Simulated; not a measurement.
Reactions of ClFMg (`[F][Mg][Cl]`).

Isolated molecules relaxed with PBE0-D4/def2-TZVP; ΔE leaves out vibrations. CBS: MP2 limit from def2 TZ/QZ plus the TZ coupled-cluster correction, frozen cores. This one scheme is used for every species. DFT in def2-TZVPP. For Mg outer-core shells are correlated without core-valence functions, which leaves a few kJ/mol of doubt a bond. Each species was taken in one conformer, which may not be the lowest.

```csv
reaction,CCSD(T)/CBS(def2) (kJ/mol)
`[F][Mg][Cl]` + CH₃SH → `C[S][Mg][F]` + HCl,84
`[F][Mg][Cl]` + NH₃ → `[NH2][Mg][F]` + HCl,142
`[F][Mg][Cl]` + H₂O → `[OH][Mg][Cl]` + H–F,56
`[F][Mg][Cl]` + CH₃OH → `C[O][Mg][F]` + HCl,?
`[F][Mg][Cl]` + silanol → `[F][Mg][O][SiH3]` + HCl,40
```

Question: Fill in the missing values. (An estimate is asked.)

Answer: the program gave: `[F][Mg][Cl]` + CH₃OH → `C[O][Mg][F]` + HCl: +79.3 kJ/mol.

Largest T1 diagnostic: 0.012, for `[F][Mg][O][SiH3]`.

Wall times of runs on species here: PBE0-D4/def2-TZVP vibrational analysis (13 runs), 0.8 to 75 s each. They ran on 2 to 4 threads of various AMD EPYC, Arm Neoverse and Intel Xeon processors (where recorded). Some shared hosts; development build.
